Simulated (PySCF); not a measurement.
## Assigning NMR signals

Geometry:
| atom | x (Å) | y (Å) | z (Å) |
| --- | --- | --- | --- |
| C1 | -0.951 | -0.206 | 2.555 |
| C2 | -1.028 | -0.155 | 1.239 |
| C3 | 0.160 | -0.134 | 0.314 |
| C4 | 0.134 | -1.380 | -0.538 |
| C5 | 0.280 | -1.416 | -1.848 |
| C6 | 0.122 | 1.124 | -0.503 |
| C7 | 1.096 | 2.011 | -0.549 |
| H8 | -1.830 | -0.221 | 3.177 |
| H9 | -0.004 | -0.232 | 3.069 |
| H10 | -1.990 | -0.129 | 0.743 |
| H11 | 1.078 | -0.152 | 0.914 |
| H12 | -0.015 | -2.294 | 0.023 |
| H13 | 0.257 | -2.345 | -2.393 |
| H14 | 0.438 | -0.524 | -2.431 |
| H15 | -0.791 | 1.279 | -1.063 |
| H16 | 2.014 | 1.877 | 0.001 |
| H17 | 1.024 | 2.909 | -1.140 |

All values are calculated (PySCF): J couplings at B3LYP/pcJ-1 (without the spin–dipole term), GIAO PBE0/pcSseg-1 shieldings, geometry from GFN2-xTB. A single conformation, non-relativistic Hamiltonian, fast rotation and ring inversion assumed for equivalent nuclei, in vacuum.

Shifts are taken against calculated references (same method and geometry level): ¹³C (186.93 ppm), ¹H (31.72 ppm) vs TMS.

**Question.** Assign these signals to the numbered atoms. ¹³C{¹H} NMR (computed): δ 148.8, 121.9, 60.4.

**Answer.** 
| δ (ppm) | atoms | environment | reason |
| --- | --- | --- | --- |
| 148.8 | C2/C4/C6 | alkene CH | an sp2 carbon of a C=C bond |
| 121.9 | C1/C5/C7 | terminal =CH2 carbon | the olefinic region |
| 60.4 | C3 | allylic sp3 CH | – |

**Question.** Assign these signals to the numbered atoms. ¹H NMR (400 MHz, computed): δ 5.99 (ddd, J = 17.9, 11.6, 7.7 Hz, 3H), 5.43 (dd, J = 17.9, 1.4 Hz, 3H), 5.40 (dd, J = 11.6, 1.2 Hz, 3H), 3.35 (q of sept, J = 7.7, 1.3 Hz, 1H).

**Answer.** 
| δ (ppm) | atoms | environment | reason |
| --- | --- | --- | --- |
| 5.99 | H10/H12/H15 | hydrogen on an alkene CH | olefinic region |
| 5.43 | H9/H14/H16 | hydrogen on a terminal =CH2 carbon | attached to an sp2 carbon and in the plane of the double bond |
| 5.40 | H8/H13/H17 | hydrogen on a terminal =CH2 carbon | – |
| 3.35 | H11 | hydrogen on an allylic sp3 CH | – |

H9/H14/H16 and H8/H13/H17 lie closer than the usual error of such a calculation, so a measured spectrum could show them in the other order.

Multiplet labels drop couplings under 1 Hz and merge nearly equal ones. Unscaled 3J(H,H) at this level run about 10 % above measured values. Shifts are as computed. Against solution values, carbons near 30 ppm lie about +3 ppm off and those near 130 ppm about +5 ppm. Of 1211 compounds with measured shifts, 218 miss one by over three times the rms of a fit or turn the order of signals round; such compounds aren't used in these exercises. Couplings across =CH–CH2 type bonds come from one rotamer and its mirror image, and can be 1–2 Hz further off. 3J across rotatable bonds or in flexible rings reflects this conformer alone.

Wall times with 17 atoms in the input: PBE0/pcSseg-1 NMR shielding, 32 s; B3LYP/pcJ-1 indirect spin-spin coupling, 2.3 min. They ran on one thread (processor not recorded). Each time covers all that its run computed.
